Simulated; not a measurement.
Task: Charge is removed step by step from the 5d down level of the osmium ion Os+, starting from [Xe] 4f14 5d(up 5, down 1) 6s1. All-electron calculation, scalar-relativistic Kohn-Sham, PBE, spin-polarised, spherical densities, point nucleus; open shells are filled with parallel spins first (spin-orbit coupling, left out, can overturn this in heavy ions). Program: a radial shooting solver on a logarithmic mesh with Libxc functionals. At the starting occupation the eigenvalue is -12.216 eV. Estimate the energy to remove one whole electron from this level, the eigenvalue at the end, and how far E(n) bends from a straight line.

Result: Delta-SCF 17.289 eV; final eigenvalue -22.536 eV; the deviation from the straight line is -1.294 eV at 0.5 electron removed, the largest on the grid computed. Slater's transition state (half an electron removed) gives 17.244 eV. Integrating minus the eigenvalue over the occupation (Janak's theorem) gives 17.290 eV. In this scalar-relativistic scheme the density is built from large components alone, so the theorem holds only approximately. The mean slope of the eigenvalue, de/dn, is 10.3 eV per electron.

Run times: 5 timed runs behind this needed 0.34 to 0.42 s of wall time each (median 0.37 s), on one thread of Intel Xeon Platinum 8488C. The hosts were shared with other jobs.
